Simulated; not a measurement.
PBE against PBE0 for ZrCl3, multiplicity 2. Each level is taken at its own relaxed geometries (where no basis is named, def2-TZVP with def2 ECPs; DFT functionals carry a dispersion term only where D3 is named).

The structure compared is the lowest at PBE0 among those that both levels reach and that pass the checks made (modes over 15 cm⁻¹, clear bonding, no singlet with degenerate open orbitals and, where defined, T1 under 0.022 for singlets or 0.03 for open shells and <S²> within 0.1 of the pure value). Its geometry at PBE0:

```xyz
4

Zr     0.0007     0.0010     0.0005
Cl     2.1601    -0.4947    -0.7140
Cl    -0.7967    -0.8855     1.9996
Cl    -1.3641     1.3793    -1.2862
```
Charge 0, spin multiplicity 2.

```csv
quantity,PBE,PBE0,PBE − PBE0
mean Cl–Zr bond (Å),2.335,2.328,+0.008
highest mode (cm⁻¹),416,426,-10
harmonic zero-point energy (kcal/mol),2.02,2.07,-0.05
```

The ab initio and DFT runs are unrestricted. Only some starts were tried; other isomers or loose complexes may lie lower. Modes are matched by rank, not by symmetry. 

PBE0 is itself an approximate functional, so these are differences between two approximations. Differences are taken before rounding.
Like structures have the same bonds, angles within 12° and torsions within 30°; open shells and d-metal species must also agree within 0.045 Å and 12 % in the top mode, and such a diatomic may not be both longer by over 0.015 Å and stiffer by over 3 % at one level, to screen out the grossest mismatches of electronic state.
Spin–orbit coupling is left out, which matters for heavy atoms. The multiplicity was held at 2; other spin states were not compared, and one may lie lower.
Bonds are judged by distance (1.2 times the sum of covalent radii, 1.32 for bridging hydrogen, 1.5 where pieces are held stiffly; atoms across a flat four-ring of two O, N, S or halogen bridges, and doubly bridged s-block atoms, are not joined).
